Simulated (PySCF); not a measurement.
Part of a log for `[C@@H](CC#CC)(OBN)C`: ground state, then the species with a core hole.

Method: PySCF 2.14.0, delta-SCF UKS SCAN, pcX-2 on the ionised atom, pcseg-1 elsewhere, spin-free X2C. The program numbers atoms from 0. The cycles run on a coarse integration grid; for E(ground) and E(ion) the exchange–correlation energy is redone on a finer one, so they differ from the last cycle, and only they enter the binding energy.

Atom n of the output is atom n + 1 of `[CH3:1][C:2]#[C:3][CH2:4][C@@H:5]([CH3:6])[O:7][BH:8][NH2:9]`.

```
ground state, core basis on atom 7 (B), 217 functions
  cycle   1  E = -390.62854668  |g| = 9.27e-02
  cycle   2  E = -390.62567070  |g| = 1.49e-01
  cycle   3  E = -390.62968359  |g| = 1.95e-02
  cycle   4  E = -390.62973664  |g| = 1.10e-02
  cycle   5  E = -390.62976218  |g| = 2.87e-03
  cycle   6  E = -390.62976590  |g| = 1.18e-03
  cycle   7  E = -390.62976734  |g| = 3.07e-04
  E(ground) = -390.65362110 Eh
hole in B 1s of atom 7
  cycle   1  E = -383.02595091  |g| = 1.17e+00
  cycle   2  E = -381.15649760  |g| = 1.85e+00
  cycle   3  E = -383.23316509  |g| = 5.53e-01
  cycle   4  E = -383.39834620  |g| = 2.30e-01
  ...
  cycle  11  E = -383.42608888  |g| = 2.42e-03
  cycle  12  E = -383.42609840  |g| = 1.21e-03
  cycle  13  E = -383.42609802  |g| = 3.55e-04
  E(ion) = -383.44975243 Eh   <S^2> = 0.7938   hole on atom = 1.000
```

Question: What is the B 1s binding energy of atom 7?

Answer: (-383.449752 − (-390.653621)) Eh × 27.2114 eV/Eh = 196.03 eV, for the three-coordinate boron.

```
ground state, core basis on atom 1 (C), 217 functions
  cycle   1  E = -390.63776050  |g| = 6.02e-02
  cycle   2  E = -390.63735267  |g| = 4.69e-02
  cycle   3  E = -390.63712356  |g| = 5.52e-02
  cycle   4  E = -390.63786919  |g| = 1.13e-02
  cycle   5  E = -390.63790208  |g| = 4.96e-04
  cycle   6  E = -390.63790318  |g| = 2.39e-04
  E(ground) = -390.66157800 Eh
hole in C 1s of atom 1
  cycle   1  E = -379.40019682  |g| = 1.51e+00
  cycle   2  E = -375.56408286  |g| = 2.77e+00
  cycle   3  E = -379.55739065  |g| = 9.01e-01
  cycle   4  E = -379.76269816  |g| = 6.95e-01
  ...
  cycle  12  E = -379.98333809  |g| = 1.86e-03
  cycle  13  E = -379.98334046  |g| = 6.28e-04
  cycle  14  E = -379.98334032  |g| = 2.15e-04
  E(ion) = -380.00557426 Eh   <S^2> = 0.8379   hole on atom = 1.000
```

Question: What is the C 1s binding energy of atom 1?

Answer: (-380.005574 − (-390.661578)) Eh × 27.2114 eV/Eh = 289.96 eV, for the alkyne carbon.

The ground state is recomputed for each atom, because the flexible core basis sits on the ionised atom alone; energies of different blocks can't be mixed. The structure is a single PBE0-D3(BJ)/def2-SVP conformer in the gas phase; no vibrational or solvent corrections.

On one thread, Arm Neoverse N1 (aarch64) (shared host), this took 7.2 min wall and 0.68 GiB of memory at its peak.

Conformer computed: `[CH3:1][C:2]#[C:3][CH2:4][C@@H:5]([CH3:6])[O:7][BH:8][NH2:9]`: C3–C4–C5–C6 175°, C4–C5–O7–B8 100°, C5–O7–B8–N9 -7°, H–N9–B8–O7 -13°, H–N9–B8–O7 180°.
Labels such as C1 count atoms from 1, the log's own numbers from 0.
